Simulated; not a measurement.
Molecule: sum formula H₁₀O₄F (charge +1, singlet). It need not be the lowest isomer of its formula. 
Structure (B3LYP-D3(BJ)/def2-TZVP minimum search):
```
O
H 1 1.0085
H 1 1.0155 2 112.85
H 1 1.0167 2 112.65 3 -129.69
F 2 1.4977 4 142.56 1 175.30
H 5 0.9940 2 128.72 4 132.89
O 6 1.4495 2 147.70 1 4.44
H 7 0.9652 6 118.84 2 -107.19
H 7 0.9653 8 107.49 6 137.97
O 4 1.5356 2 149.47 1 178.00
H 10 0.9643 4 125.51 2 39.33
H 10 0.9645 11 107.69 4 157.58
O 3 1.5363 2 147.36 1 -174.15
H 13 0.9638 3 127.57 2 -70.14
H 13 0.9641 14 107.98 3 174.74
```
Charge +1, spin multiplicity 1.

Basis-set convergence of Hartree-Fock and CCSD(T) correlation energies (hartree) with the program. Valence correlation only, unless marked. No spin-orbit coupling. Non-relativistic.

| basis | functions | E(HF) | E(corr, CCSD(T)) |
|---|---|---|---|
| cc-pVDZ | 120 | -404.55145 | -1.09056 |
| cc-pVTZ | 290 | -404.69573 | -1.40017 |
| cc-pVQZ | 575 | -404.72965 | -1.50223 |

Extrapolating the two largest sets (X = 3 and 4) as X^-3: E(corr) = (64·(-1.50223) - 27·(-1.40017))/37 = -1.5767 Eh, an estimate of the basis-set limit. The largest set recovers 95.3 % of it, the smallest 69.2 %.
